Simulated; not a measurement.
Calculated with an electronic-structure code (gas phase, PBE0-D4/def2-TZVP geometries, no zero-point term in ΔE). CCSD(T)/CBS is the MP2 limit (def2-TZVPP, def2-QZVPP) plus CCSD(T) − MP2 in def2-TZVPP, frozen cores. This one scheme is used for every species. Functionals use def2-TZVPP. Each species was taken in one conformer, which may not be the lowest.

`CB(O)CN` + `CC` → `CCB(C)O` + CH₃NH₂  (formal exchange of groups at a B–C bond)

`CB(O)CN`:

Cartesian coordinates in Å:
```
C -1.177 -0.513 1.065
B -0.445 0.599 0.246
O -0.839 1.891 0.434
C 0.734 0.293 -0.765
N 1.017 -1.123 -0.949
H -1.509 -1.320 0.405
H -0.484 -0.980 1.776
H -2.029 -0.133 1.631
H -0.344 2.524 -0.093
H 0.442 0.717 -1.737
H 1.612 0.890 -0.448
H 1.850 -1.267 -1.505
H 1.171 -1.578 -0.059
```

`CC`:

```xyz
8

C     0.197    0.323   -0.658
C    -0.197   -0.323    0.658
H    -0.559    0.153   -1.428
H     0.319    1.404   -0.551
H     1.142   -0.078   -1.032
H     0.559   -0.153    1.428
H    -0.319   -1.404    0.551
H    -1.142    0.078    1.032
```

`CCB(C)O`:

Z-matrix (Å, degrees):
```
C
C 1 1.523
H 1 1.095 2 111.6
H 1 1.095 2 111.7 3 -120.5
H 1 1.092 2 112.2 3 119.9
B 2 1.580 1 116.7 3 60.3
H 2 1.099 1 110.0 3 -177.3
H 2 1.098 1 110.3 3 -63.3
O 6 1.363 2 121.0 1 3.8
C 6 1.569 2 122.0 1 -175.3
H 9 0.962 6 112.7 2 -1.0
H 10 1.097 6 109.0 2 78.9
H 10 1.093 6 112.5 2 -38.3
H 10 1.092 6 112.7 2 -162.2
```

CH₃NH₂:

Cartesian coordinates in Å:
```
C -0.038 0.514 -0.239
N 0.133 -0.630 0.640
H -0.307 0.273 -1.278
H 0.887 1.095 -0.261
H -0.815 1.168 0.163
H 0.857 -1.244 0.291
H -0.717 -1.177 0.683
```

```
             level  ΔE (kJ/mol)
            PBE-D4         -1.4
               PBE         -1.3
     HF/def2-TZVPP         -0.4
CCSD(T)/def2-TZVPP         -2.3
```

Problem. What does CCSD(T)/CBS give? (Estimate.)

Solution. The program gave: -2.7 kJ/mol. The listed levels differ from it by 1.3, 1.4, 2.3, 0.4 kJ/mol.

Largest T1 diagnostic among the species: 0.011.

CCSD(T)/CBS has its own doubt, a few kJ/mol and more with outer-core shells, so smaller differences from it don't rank the levels.

Wall times of runs on species here (7 to 14 atoms): PBE0-D4/def2-TZVPP single point (4 runs), 0.65 to 3 s each on 2 to 4 threads; PBE-D4/def2-TZVPP single point (4 runs), 0.75 to 2.7 s each on 2 to 4 threads; PBE0-D4/def2-TZVP relaxation (4 runs), 2.7 to 45 s each on 2 to 4 threads; MP2/def2-QZVPP single point (3 runs), 4.9 to 31 s each on 2 to 4 threads; CCSD(T)/def2-TZVPP single point (4 runs), 6 s to 4.1 min each on 2 to 4 threads; CCSD(T)/def2-QZVPP single point, 4.8 min on 2 threads. They ran on Arm Neoverse V1 or Arm Neoverse V2 (where recorded). Some hosts were shared with other jobs. The program was a development build.
